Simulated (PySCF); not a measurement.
Field gradients from PBE0/pcSseg-1 densities (PySCF, non-relativistic) at PBE0-D3(BJ)/def2-SVP geometries, isolated species, one conformer each; χzz is the principal value of largest magnitude, with Q(14N) = 0.02044 b, Q(11B) = 0.04059 b. Where η is near 1, a small change in the tensor can flip the sign of χzz. These gradients aren't converged with respect to the basis.

(1) These 14N couplings (χzz in MHz, η) are listed in rising order: (-4.252, 0.05); (-2.678, 0.79); (3.391, 0.95). Assign them to: N5 (pyrrole-type nitrogen) in `[CH3:1][S:2][c:3]1[n:4][n:5]([SiH3:6])[n:7][c:8]1[CH3:9]`; the boron-bound nitrogen of `BN`; the cyano nitrogen of `C[BH2-]C#N`.

(2) Rank these 11B sites by the size of the quadrupole coupling, smallest first.
A. The boron bonded to 3 Cl and S of `S->B(Cl)(Cl)Cl`
B. The four-coordinate boron of `C[BH2-]C#N`
C. The three-coordinate boron of `BN`

## Answers

(1) -4.252 MHz, η 0.05: the cyano nitrogen of `C[BH2-]C#N`; -2.678 MHz, η 0.79: the boron-bound nitrogen of `BN`; 3.391 MHz, η 0.95: N5 (pyrrole-type nitrogen) in `[CH3:1][S:2][c:3]1[n:4][n:5]([SiH3:6])[n:7][c:8]1[CH3:9]`.

(2) B (0.803 MHz), A (1.688 MHz), C (4.161 MHz).

All sites together:

| nucleus | site | Vzz (au) | η | χzz (MHz) |
| --- | --- | --- | --- | --- |
| 14N | N5 (pyrrole-type nitrogen) in [CH3:1][S:2][c:3]1[n:4][n:5]([SiH3:6])[n:7][c:8]1[CH3:9] | 0.706 | 0.95 | 3.391 |
| 14N | the boron-bound nitrogen of BN | -0.558 | 0.79 | -2.678 |
| 14N | the cyano nitrogen of C[BH2-]C#N | -0.885 | 0.05 | -4.252 |
| 11B | the four-coordinate boron of C[BH2-]C#N | 0.084 | 0.08 | 0.803 |
| 11B | the three-coordinate boron of BN | 0.436 | 0.09 | 4.161 |
| 11B | the boron bonded to 3 Cl and S of S->B(Cl)(Cl)Cl | 0.177 | 0.02 | 1.688 |

Time and hardware: 4 timed runs behind this (PBE0/pcSseg-1 NMR shielding; inputs of 6 to 18 atoms) took 2.1 to 28 s of wall time each, on one thread of various Arm Neoverse and Intel Xeon processors (where recorded). Some hosts were shared, so the times are rough.
